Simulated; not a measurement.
Reactions of CH3BClNO, SMILES `BOC(=N)Cl`.

Program: an electronic-structure code. Geometries: PBE0-D4/def2-TZVP. ΔE: electronic, gas phase. CBS: MP2 limit from def2 TZ/QZ plus the TZ coupled-cluster correction, frozen cores. This one scheme is used for every species. Functionals use def2-TZVPP. For Ge, Se outer-core shells are correlated without core-valence functions, which leaves a few kJ/mol of doubt a bond. Scalar relativity is left out up to krypton. One conformer a species, not always the lowest. Close contacts that the SMILES don't draw, and that count in the energies: O···B 1.67 Å in `BC(O)CC`.

```json
{"reaction": "`BOC(=N)Cl` + `CCCO` → `BC(O)CC` + `N=C(O)Cl`", "r2SCAN-D4 (kJ/mol)": "80", "ωB97X-V (kJ/mol)": "90", "MP2/CBS(def2) (kJ/mol)": "88"}
{"reaction": "`BOC(=N)Cl` + `CCO[SiH3]` → `B[SiH2]OCC` + `N=C(O)Cl`", "r2SCAN-D4 (kJ/mol)": "121", "ωB97X-V (kJ/mol)": "125", "MP2/CBS(def2) (kJ/mol)": "133"}
{"reaction": "`BOC(=N)Cl` + `C[NH][GeH3]` → `B[N](C)[GeH3]` + `N=C(O)Cl`", "r2SCAN-D4 (kJ/mol)": "-62", "ωB97X-V (kJ/mol)": "-55", "MP2/CBS(def2) (kJ/mol)": "-61"}
{"reaction": "`BOC(=N)Cl` + `C=[CH][AlH][CH3]` → `B[C](=C)[AlH][CH3]` + `N=C(O)Cl`", "r2SCAN-D4 (kJ/mol)": "75", "ωB97X-V (kJ/mol)": "80", "MP2/CBS(def2) (kJ/mol)": "77"}
{"reaction": "`BOC(=N)Cl` + `C[Se]C` → `B[Se]C` + `COC(=N)Cl`", "r2SCAN-D4 (kJ/mol)": "54", "ωB97X-V (kJ/mol)": "61", "MP2/CBS(def2) (kJ/mol)": "64"}
{"reaction": "`BOC(=N)Cl` + `N=CF` → `BN=CF` + `N=C(O)Cl`", "r2SCAN-D4 (kJ/mol)": "-27", "ωB97X-V (kJ/mol)": "-12", "MP2/CBS(def2) (kJ/mol)": "-13"}
{"reaction": "`BOC(=N)Cl` + `CNC(C)=O` → `BNC(C)=O` + `COC(=N)Cl`", "r2SCAN-D4 (kJ/mol)": "21", "ωB97X-V (kJ/mol)": "21", "MP2/CBS(def2) (kJ/mol)": "24"}
{"reaction": "`BOC(=N)Cl` + `C[SiH](N)Cl` → `BN[SiH](C)Cl` + `N=C(O)Cl`", "r2SCAN-D4 (kJ/mol)": "-39", "ωB97X-V (kJ/mol)": "-34", "MP2/CBS(def2) (kJ/mol)": "-36"}
{"reaction": "`BOC(=N)Cl` + `C=C=N` → `C=C=NC(=N)Cl` + `BO`", "r2SCAN-D4 (kJ/mol)": "-27", "ωB97X-V (kJ/mol)": "-21", "MP2/CBS(def2) (kJ/mol)": "-33"}
```

Question: Give the CCSD(T)/CBS values in the same order. (Best estimate.)

Answer: The calculation gave: 93, 128, -57, 81, 61, -8, 22, -33, -26 kJ/mol.

Largest T1 diagnostic: 0.015, for `BN=CF`.

Wall-clock times of runs on species here (5 to 14 atoms): PBE0-D4/def2-TZVPP single point (22 runs), 0.6 to 6.5 s each on 2 to 4 threads; wB97X-V/def2-TZVPP single point (22 runs), 1.6 to 16 s each on 2 to 4 threads; PBE0-D4/def2-TZVP relaxation (22 runs), 3.9 to 73 s each on 2 to 4 threads, plus one NVIDIA H100 GPU for 2 of the runs; PBE0-D4/def2-TZVP vibrational analysis (17 runs), 13 s to 3.9 min each on 2 to 4 threads, plus one NVIDIA H100 GPU for 2 of the runs. They ran on various AMD EPYC and Arm Neoverse processors (where recorded). Some hosts and some GPUs were shared, so the times are rough. The program was a development build.
